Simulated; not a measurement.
## Cl⁻ ··· C$_{2}$H$_{4}$O

The pair of Cl⁻ (SMILES [Cl-], atom 1) and C$_{2}$H$_{4}$O (SMILES CC=O, atoms 2–8), both closed shells, in one local arrangement (a lower one may exist), relaxed at PBE0-D4/def2-TZVPD:

Cl1  (0.112, -0.910, -2.804)
C2  (-0.514, 0.509, 0.243)
C3  (0.651, -0.327, 0.641)
O4  (1.322, -0.146, 1.634)
H5  (-0.417, 0.734, -0.827)
H6  (-0.609, 1.393, 0.875)
H7  (-1.417, -0.108, 0.308)
H8  (0.873, -1.145, -0.070)
(Å)

Basis: def2-TZVPPD, with def2-QZVPPD for the basis limit; cores frozen in the correlated methods. B3LYP uses VWN-RPA correlation. Extrapolation: Hartree–Fock as exp(−7.88 √X), correlation as X^−2.97. Interaction energies count from these two fragments, frozen as in the pair, with the counterpoise correction; negative means bound.

Task: What is the interaction energy by CCSD(T) at an estimated basis limit (MP2 extrapolated from triple and quadruple zeta, plus CCSD(T) − MP2 in triple zeta)? (Judge from chemistry; the value comes from the calculation.)

Result: Computed: -53.6 kJ/mol. Hartree–Fock alone gives -45.0 kJ/mol at the basis limit. It counts from the two fragments frozen as in the pair.

The same quantity by other methods in triple zeta, and each one's difference from that estimate:
```csv
method,E_int (kJ/mol),difference
PBE-D4,-54.4,-0.8
revPBE-D4,-53.9,-0.3
BLYP-D4,-52.3,1.3
r2SCAN-D4,-53.7,-0.1
B97M-V,-52.6,1.0
PBE0-D4,-55.5,-1.9
B3LYP-D4,-54.2,-0.6
HSE06-D4,-55.4,-1.8
wB97X-V,-54.4,-0.7
wB97M-V,-54.3,-0.7
B2PLYP,-48.1,5.6
HF,-44.8,8.8
MP2,-50.3,3.3
CCSD,-49.3,4.3
CCSD(T),-50.1,3.5
```
Differences are method less estimate.

Task: Which atoms make the shortest contact between the fragments?

Result: Cl1 and H5, 2.63 Å apart.

Energy to bend the free fragments (PBE0-D4 minima) into their shapes in the pair, CCSD(T)/def2-TZVPPD: C$_{2}$H$_{4}$O 1.6 kJ/mol. This must be added to the interaction energy to get the binding energy from relaxed fragments.

Basis-set superposition shift (counterpoise-corrected less uncorrected): CCSD(T) 3.6; MP2 3.3; HF 0.2; PBE0-D4 0.3; wB97M-V 0.3 kJ/mol.

T1 diagnostic: at most 0.015.

For scale, one of the runs: CCSD(T)/def2-TZVPPD, 233 basis functions, launched by `dft run in.yaml --threads 4 --pin off --events-out ev --progress --plain --max-ram 9574MiB`. Time: 74 s of wall clock on 4 CPU threads of an Arm Neoverse V1; the host was shared. Peak host memory: 4.2 GiB.
